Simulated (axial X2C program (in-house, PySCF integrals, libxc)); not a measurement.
# Potential curves of LvF, two-component

All values were computed with an in-house all-electron X2C program for linear molecules (integrals from PySCF). Two-component (2c) means X2C with spin–orbit coupling and atomic mean-field two-electron Coulomb and Gaunt terms. Basis: Lv dyall-cv3z [14s16p11d8f1g], F dyall-av3z [7s6p3d2f] (cores contracted in-house); Gaussian nuclei, density fitting, unrestricted open shells. Masses: Lv 293 u (mass number), F 18.998 u.

State: Ω = 3/2 (⟨Sz⟩ = 0.55, ⟨Lz⟩ = 0.95 at PBE0). Energies in kJ/mol from the fragments at the same level (Lv + F). Fits are polynomials in 1 − R0/R over 0.85 to 1.23 times the lowest point R0.

| R (Å) | PBE0 | BLYP | HF |
| --- | --- | --- | --- |
| 1.9679 | -284.41 | -300.90 | -93.20 |
| 2.0135 | -311.09 | -331.18 | -121.51 |
| 2.0584 | -330.58 | -354.00 | -142.44 |
| 2.1263 | -349.75 | -377.85 | -163.53 |
| 2.1941 | -359.25 | -391.62 | -174.66 |
| 2.2620 | -361.55 | -397.83 | -178.36 |
| 2.3412 | -357.59 | -398.02 | -175.78 |
| 2.4203 | -348.63 | -392.82 | -167.94 |
| 2.5221 | -332.33 | -380.87 | -152.79 |
| 2.6465 | -308.33 | -361.59 | -129.82 |
| 2.8275 | -270.64 | -329.87 | -93.01 |

The state is one determinant whose occupation by symmetry is held fixed; it was picked as the lowest of a PBE0 search that is not exhaustive. De is counted from the lowest determinant-based energies of the atoms at the same level, without counterpoise correction. Density functionals use the spin component along the axis (collinear). In 2c an atomic determinant is not the ground J level, so De misses part of the atomic spin–orbit lowering. This holds for PBE0, BLYP. Without a current term, density functionals place determinants with orbital angular momentum somewhat too high. The determinant is spin-polarised beyond a pure state at some levels (its spin-free form has ⟨S²⟩ too high), which makes Re and μ there less reliable.

Task: Fit the PBE0 curve near its minimum: give the equilibrium distance, the harmonic wavenumber and the well depth.

Result: At PBE0, 2c: Re = 2.254 Å, ωe ≈ 434 cm⁻¹, De = 3.75 eV to Lv + F; Be follows as 0.186 cm⁻¹.

Task: Fit the BLYP curve near its minimum: give the equilibrium distance, the harmonic wavenumber and the well depth.

Result: At BLYP, 2c: Re = 2.303 Å, ωe ≈ 401 cm⁻¹, De = 4.13 eV to Lv + F; Be follows as 0.178 cm⁻¹.

Task: Fit the HF curve near its minimum: give the equilibrium distance, the harmonic wavenumber and the well depth.

Result: At HF, 2c: Re = 2.270 Å, ωe ≈ 427 cm⁻¹, De = 1.85 eV to Lv + F; Be follows as 0.183 cm⁻¹.

Time and hardware: 3 timed runs behind this (inputs of 2 atoms) took 6.1 to 14 s of wall time each, on one thread of Intel Xeon at 2.3 GHz. The hosts were shared with other jobs, which can slow a run.
